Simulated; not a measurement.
Isomers of C7H14, relaxed with PBE0-D4/def2-TZVP; electronic energies, one conformer each and not always the lowest. Functionals use def2-TZVPP; CBS adds triple-zeta CCSD(T) − MP2 to the MP2 limit of def2-TZVPP and def2-QZVPP.

Problem. Order them by energy at frozen-core CCSD(T)/CBS, lowest first. (An estimate is asked.)
A. `C=C(C)C(C)(C)C`
B. `CCC1CCCC1`
C. `C[C@@H]1CC[C@@H](C)C1`
D. `CC1CCCCC1`

Solution. D (0.0 kcal/mol), C (5.3 kcal/mol), B (6.7 kcal/mol), A (18.4 kcal/mol).

Problem. How do PBE0-D4, B2PLYP, B3LYP, r2SCAN-D4 place them (kcal/mol, against `CC1CCCCC1`)? (An estimate is asked.)

Solution. Computed: 
| isomer | PBE0-D4 | B2PLYP | B3LYP | r2SCAN-D4 |
| --- | --- | --- | --- | --- |
| `C[C@@H]1CC[C@@H](C)C1` | 5.2 | 4.9 | 4.7 | 5.4 |
| `C=C(C)C(C)(C)C` | 22.5 | 17.9 | 17.4 | 19.4 |
| `CCC1CCCC1` | 6.6 | 6.3 | 5.8 | 6.9 |

B3LYP here is the variant with VWN-RPA as its local correlation; programs differ in this.

Wall-clock times of runs on species here: CCSD(T)/def2-TZVPP single point (4 runs), 23 to 31 s each. They ran on one NVIDIA H100 GPU, with 2 threads of AMD EPYC 7R13. Shared hosts and GPUs; development build.
